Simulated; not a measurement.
Reaction (cleavage of the Si–Si bond): `C[SiH2][SiH](N)O` + `N[SiH](F)S` → `N[Si@H](F)S[Si@@H](N)O` + `C[SiH3]`

Calculated with an electronic-structure code (gas phase, PBE0-D4/def2-TZVP geometries, no zero-point term in ΔE). CCSD(T)/CBS adds triple-zeta CCSD(T) − MP2 to the extrapolated MP2 energy (def2 sets, frozen cores). This one scheme is used for every species. DFT in def2-TZVPP. B3LYP here is the variant with VWN-RPA as its local correlation; programs differ in this. Each species was taken in one conformer, which may not be the lowest.

| level | ΔE (kcal/mol) | difference from CCSD(T)/CBS |
| --- | --- | --- |
| PBE-D4 | -21.2 | 1.4 |
| PBE0-D4 | -21.8 | 0.8 |
| B3LYP-D4 | -22.5 | 0.1 |
| ωB97X-V | -21.6 | 1.0 |
| B2PLYP | -22.1 | 0.5 |
| PBE | -19.8 | 2.8 |
| B3LYP | -20.3 | 2.3 |
| MP2/def2-TZVPP | -24.8 | -2.2 |
| HF/def2-QZVPP | -21.0 | 1.6 |
| CCSD/CBS(def2) | -21.8 | 0.8 |
| CCSD(T)/CBS | -22.6 | 0 |

Largest T1 diagnostic among the species: 0.012.

In def2-TZVPP, CCSD(T) changes the Hartree–Fock value by −1.4 kcal/mol (the triples alone add −0.8 kcal/mol) and MP2 changes it by −3.8 kcal/mol. From PBE to PBE0 (25 % exact exchange), in def2-TZVPP and without D4, ΔE moves by −0.9 kcal/mol.

CCSD(T)/CBS has its own doubt, a few kJ/mol and more with outer-core shells, so smaller differences from it don't rank the levels.

Wall times of runs on species here (8 to 14 atoms): PBE-D4/def2-TZVPP single point (4 runs), 0.75 to 8 s each on 2 to 4 threads, plus one NVIDIA H100 GPU for one of the runs; PBE0-D4/def2-TZVP vibrational analysis (2 runs), 18 to 95 s each on 2 to 4 threads. They ran on various AMD EPYC and Arm Neoverse processors. The hosts and some GPUs were shared with other jobs. The program was a development build.
